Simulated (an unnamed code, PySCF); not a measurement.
Gas-phase reaction 2 R1 → P1, each structure at its B3LYP-D3(BJ)/def2-TZVP stationary point, reached from a drawn start (curvature not checked).
R1, H2 (SMILES [H][H]) (charge 0, multiplicity 1, Z-matrix in Å and degrees):
```
H
H 1 0.7440
```
P1, H4 (SMILES [H][H].[H][H]) (charge 0, multiplicity 1):
```xyz
4

H      0.00000     0.00000    -2.21186
H      0.00000     0.00000    -1.46790
H      0.00000     0.00000     1.46790
H      0.00000     0.00000     2.21186
```

P less R. No zero-point or thermal terms. One arrangement of each flexible species, with no search for the lowest. No counterpoise correction.

Run with the unnamed code (Gaussian orbitals); PySCF for the D3/D4 terms. No computed number here is a measurement.

| level | reaction energy (kcal/mol) |
|---|---|
| BLYP/def2-TZVPPD | 0.16 |
| BLYP-D3(BJ)/def2-TZVPPD | 0.04 |
| revPBE/def2-TZVPPD | 0.02 |
| revPBE-D4/def2-TZVPPD | -0.11 |
| B97M-V/def2-TZVPPD | -0.06 |
| CAM-B3LYP-D3(BJ)/def2-TZVPPD | -0.02 |
| CAM-B3LYP-D4/def2-TZVPPD | -0.02 |
| B2PLYP/def2-TZVPPD | … |
| SCS-MP2/aug-cc-pVQZ | … |

Task: Complete the blanks.

Result: 
- B2PLYP/def2-TZVPPD, reaction energy (kcal/mol): 0.06
- SCS-MP2/aug-cc-pVQZ, reaction energy (kcal/mol): 0.00

The unnamed code is an electronic-structure program.
